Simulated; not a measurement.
Reactions of `CB(O)Br`.

Isolated molecules relaxed with PBE0-D4/def2-TZVP; ΔE leaves out vibrations. CCSD(T)/CBS adds triple-zeta CCSD(T) − MP2 to the extrapolated MP2 energy (def2 sets, frozen cores). This one scheme is used for every species. For Br, Ge outer-core shells are correlated without core-valence functions, which leaves a few kJ/mol of doubt a bond. Scalar relativity is left out up to krypton. Each species was taken in one conformer, which may not be the lowest.

```csv
reaction,CCSD/CBS(def2) (eV),CCSD(T)/CBS(def2) (eV)
`CB(O)Br` + `C[SiH](N)Cl` → `CB(Cl)Br` + `C[SiH](N)O`,0.66,0.65
`CB(O)Br` + `C[N](C)[Ge][Cl]` → `CN(C)B(O)Br` + `[CH3][Ge][Cl]`,-0.07,-0.02
`CB(O)Br` + H₂S → `CB(O)S` + HBr,0.24,0.23
`CB(O)Br` + `CC(O)Cl` → `CB(O)O` + `CC(Cl)Br`,-0.37,-0.36
```

Largest T1 diagnostic: 0.014, for `C[N](C)[Ge][Cl]`.

Wall times of runs on species here: PBE0-D4/def2-TZVP vibrational analysis (12 runs), 2.9 s to 8.3 min each. They ran on 2 to 4 threads of various AMD EPYC, Arm Neoverse and Intel Xeon processors (where recorded), plus one NVIDIA H100 GPU for one of the runs. Some shared hosts and GPUs; development build.
